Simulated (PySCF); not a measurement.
C2H7F2InO, neutral, multiplicity 1. Atoms are numbered in the order given.

```xyz
13

In    -0.1629    -0.7792     0.2162
H      0.2686    -2.2585    -0.5309
F      0.9219     0.1153     1.6320
F     -2.0167    -0.0477     0.3248
C      1.8606     1.2754    -1.1300
O      0.4552     0.9951    -1.1710
C     -0.3627     2.1549    -0.9271
H      2.1713     1.5342    -0.0959
H      2.3869     0.3573    -1.4548
H      2.1017     2.0997    -1.8339
H     -0.3073     2.8379    -1.8009
H     -0.0237     2.6816    -0.0094
H     -1.3900     1.7782    -0.7676
```

Geometry: PBE-D3(BJ)/def2-SVP. The def2 effective core potentials stand for the cores of In; spin–orbit coupling is left out.

The numbers are results of PBE0/def2-TZVP (PySCF), not measurements.

Isolated molecule, no solvent.

Computed frontier levels, gap, dipole moment and polarisability:
```
Property                                                                                                         Result
---------------------------------------------------------------------------------------------  ------------------------
highest occupied level                                                                                         -9.02 eV
lowest empty level                                                                                             -0.98 eV
orbital gap                                                                                                     8.03 eV
dipole moment                                                                                                    4.23 D
quadrupole, principal values (traceless, Buckingham form, about the centre of nuclear charge)  -11.65, -3.22, 14.87 D·Å
mean static polarisability                                                                         62.3 bohr³ (9.23 Å³)
polarisability, principal values                                                                 55.4, 62.8, 68.7 bohr³
```
